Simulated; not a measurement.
Reactions of `NCB(O)Cl`.

Computed with an electronic-structure code on PBE0-D4/def2-TZVP structures; ΔE is electronic, products minus reactants. CBS: MP2 limit from def2 TZ/QZ plus the TZ coupled-cluster correction, frozen cores. This one scheme is used for every species. Double bonds are as drawn, so ΔE can hold a change between cis and trans. Triplets are unrestricted, without spin–orbit coupling. Elements past krypton have def2 core potentials. For In, Se, Sn outer-core shells are correlated without core-valence functions, which leaves a few kJ/mol of doubt a bond. Scalar relativity is left out up to krypton. One conformer a species, not always the lowest.

Problem. Order these by ΔE at CCSD(T)/CBS, lowest first. (Best estimate.)
A. `NCB(O)Cl` + `CC(C)[O][InH][NH2]` → `CC(C)OB(O)Cl` + `N[CH2][InH][NH2]`
B. `NCB(O)Cl` → `[CH2]` (triplet) + `NB(O)Cl`
C. `NCB(O)Cl` + HCl → `OB(Cl)Cl` + CH₃NH₂
D. `NCB(O)Cl` + `B[SiH2]/C=C/O` → `O/C=C/B(O)Cl` + `B[SiH2]CN`
E. `NCB(O)Cl` + NH₃ → `NB(O)Cl` + CH₃NH₂
F. `NCB(O)Cl` → `OCNBCl`
G. `NCB(O)Cl` + `[SH][SnH2][SeH]` → `NCB(O)[SeH]` + `[SH][SnH2][Cl]`
H. `NCB(O)Cl` + H₂Se → `NCB(O)[SeH]` + HCl

Solution. E (-1.13 eV), C (-0.80 eV), A (-0.64 eV), D (-0.28 eV), G (+0.20 eV), H (+0.31 eV), F (+0.64 eV), B (+2.92 eV).

Largest T1 diagnostic: 0.015, for `CC(C)[O][InH][NH2]`.

Wall-clock times of runs on species here: PBE0-D4/def2-TZVP vibrational analysis (14 runs), 1.5 s to 3.7 min each. They ran on 2 to 4 threads of AMD EPYC 7R13 or Arm Neoverse V1 (where recorded), plus one NVIDIA H100 GPU for one of the runs. Some shared hosts and GPUs; development build.
